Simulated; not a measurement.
A set of 12 reactions (ligand exchange), with CCSD(T)/CBS values in kJ/mol:

| reaction | ΔE |
| --- | --- |
| `C[Se][Al]([F])[Cl]` + H–F → `[F][Al]([F])[Cl]` + `C[SeH]` | -56.1 |
| `CC[Si]OC` + NH₃ → `CO[Si]N` + `CC` | -128.9 |
| `[InH2][B]1CO1` + `[AsH3]` → `[AsH2][InH2]` + `B1CO1` | -70.3 |
| `FBC[SiH3]` + `CNC` → `CN(C)BF` + `C[SiH3]` | -127.4 |
| `O[SiH2]C=S` + NH₃ → `N[SiH2]C=S` + H₂O | 46.1 |
| `[BH2][SnH2][CH3]` + `[OH][Ga]([Cl])[O][SiH3]` → `B[O][Ga]([Cl])[O][SiH3]` + `[CH3][SnH3]` | -143.9 |
| `F[Si](F)(F)[SiH3]` + HCl → `F[Si](F)([SiH3])Cl` + H–F | 49.4 |
| `C[S][Ge][Cl]` + CH₃OH → `C[O][Ge][S]C` + HCl | 40.2 |
| `F[Si](F)(S)Cl` + HI → `F[Si](F)(Cl)I` + H₂S | -17.7 |
| `[CH3][AlH][SiH2]F` + H₂Se → `[CH3][AlH][SiH2][SeH]` + H–F | 47.9 |
| `[OH][Al]([F])[TeH]` + H₂S → `[OH][Al]([F])[SH]` + H₂Te | 6.3 |
| `CO[Si](N)(F)Cl` + CH₃NH₂ → `CN[Si](F)(Cl)OC` + NH₃ | -2.8 |

Gas-phase electronic energies from the program, PBE0-D4/def2-TZVP geometries. CCSD(T)/CBS is the MP2 limit (def2-TZVPP, def2-QZVPP) plus CCSD(T) − MP2 in def2-TZVPP, frozen cores. This one scheme is used for every species. DFT in def2-TZVPP. B3LYP here is the variant with VWN-RPA as its local correlation; programs differ in this. def2 core potentials past Kr. For As, Ga, Ge, I, In, Se, Sn, Te outer-core shells are correlated without core-valence functions, which leaves a few kJ/mol of doubt a bond. Scalar relativity is left out up to krypton. One conformer a species, not always the lowest.

Give the mean, mean absolute and largest difference (level minus CCSD(T)/CBS, kJ/mol) for: PBE-D4, r2SCAN-D4, B3LYP-D4, ωB97X-V, ωB97M-V, PBE, r2SCAN, HF/def2-TZVPP, CCSD(T)/def2-TZVPP, MP2/def2-QZVPP, SCS-MP2/def2-QZVPP, HF/CBS(def2), MP2/CBS(def2), CCSD/CBS(def2). (An estimate is asked.)

The program gave:
```csv
level,mean,mean absolute,largest
PBE-D4,0.8,3.6,-7.8
r2SCAN-D4,-0.3,3.7,-7.2
B3LYP-D4,-0.5,4.1,-11.2
ωB97X-V,0.3,4.4,10.2
ωB97M-V,-0.1,3.7,-9.7
PBE,1.5,2.9,7.4
r2SCAN,-0.1,4.3,-7.9
HF/def2-TZVPP,0.7,11.8,28.0
CCSD(T)/def2-TZVPP,0.2,4.0,7.9
MP2/def2-QZVPP,-1.7,2.3,-3.6
SCS-MP2/def2-QZVPP,-0.9,2.9,-7.0
HF/CBS(def2),0.5,12.6,31.0
MP2/CBS(def2),-1.8,3.3,-6.8
CCSD/CBS(def2),0.3,1.6,4.2
```

The largest T1 diagnostic in the set is 0.016, for `B1CO1` (customary mark 0.02).

CCSD(T)/CBS is a level of theory with its own doubt, and the functionals carry their triple-zeta basis error, so these figures describe this set and don't rank the functionals.

Wall times of runs on species here (2 to 14 atoms): PBE-D4/def2-TZVPP single point (42 runs), 0.2 to 14 s each on 2 to 4 threads, plus one NVIDIA H100 GPU for 2 of the runs; B97M-V/def2-TZVPP single point (40 runs), 0.45 to 13 s each on 2 to 4 threads, plus one NVIDIA H100 GPU for one of the runs; CCSD(T)/def2-QZVPP single point (13 runs), 0.75 s to 4.8 min each on 2 to 4 threads, plus one NVIDIA H100 GPU for one of the runs; PBE0-D4/def2-TZVP vibrational analysis (40 runs), 0.8 s to 3 min each on 2 to 4 threads, plus one NVIDIA H100 GPU for one of the runs. They ran on various AMD EPYC, Arm Neoverse and Intel Xeon processors (where recorded). Some hosts and some GPUs were shared, so the times are rough. The program was a development build.
